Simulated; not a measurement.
# CH2NOSn (SMILES O=C=[N][SnH2]): the energy, rung by rung

CH2NOSn has 6 atoms, charge 0, and is taken as a doublet. As SMILES, `O=C=[N][SnH2]`. The shape was relaxed beforehand at PBE0/def2-SVP.

```xyz
6

O     1.6970   -2.1138    1.2060
C     1.0782   -1.2369    0.7351
N     0.4807   -0.3060    0.2632
Sn   -1.1165    0.5600   -0.6665
H    -0.4221    1.3049   -2.0634
H    -1.6752    1.7278    0.4794
```

Quantity: the dissociation energy of the Sn4–N3 bond into singlet SnH2 and doublet NCO (shapes relaxed at PBE0/def2-SVP, no zero-point term), in eV. The values are calculated.

| level | kind | program | value (eV) | less CCSD(T)/def2-SVP | CPU time (all runs) |
| --- | --- | --- | --- | --- | --- |
| USVWN5/def2-SVP (core potential) | LDA | unnamed code | 3.48 | +0.72 | 2.4 s |
| UPBE/def2-SVP (core potential) | GGA | unnamed code | 2.84 | +0.08 | 4.3 s |
| U-r2SCAN/def2-SVP (core potential) | meta-GGA | unnamed code | 2.97 | +0.21 | 10 s |
| UB3LYP/def2-SVP (core potential) | global hybrid | unnamed code | 2.64 | -0.12 | 5.7 s |
| U-wB97M-V/def2-SVP (core potential) | range-separated hybrid | unnamed code | 2.93 | +0.17 | 23 s |
| UB2PLYP/def2-SVP (core potential) | double hybrid | unnamed code | 2.85 | +0.09 | 7.3 s |
| RPA@PBE/def2-SVP (core potential) | RPA | unnamed code | 2.39 | -0.37 | 9.5 s |
| UMP2/def2-SVP (core potential) | perturbation theory | unnamed code | 3.45 | +0.69 | 2.8 s |
| UCCSD(T)/def2-SVP (core potential) | coupled cluster or CI | unnamed code | 2.76 | 0.00 | 29 s |

Differences are taken from UCCSD(T)/def2-SVP (core potential) for orientation; it has basis-set and higher-order errors of its own. Spin-orbit coupling, which can split open shells on such heavy atoms by tenths of an eV, is left out. The values span 2.39 to 3.48 eV. A fragment with an even electron count was run as a singlet and may have a lower triplet. Measured bond enthalpies also hold zero-point and thermal terms, a few tenths of an eV less. In the correlated wave-function rows the outer d shell of Sn is correlated, in sets not made for it. In so small a basis fixed costs decide the times, and correlated methods can beat functionals. CPU times are rough (shared hosts, several kinds of processor and program).

Hardware used for the timed runs behind this: one thread of Arm Neoverse V1. The machines were shared, and the program was a development build.
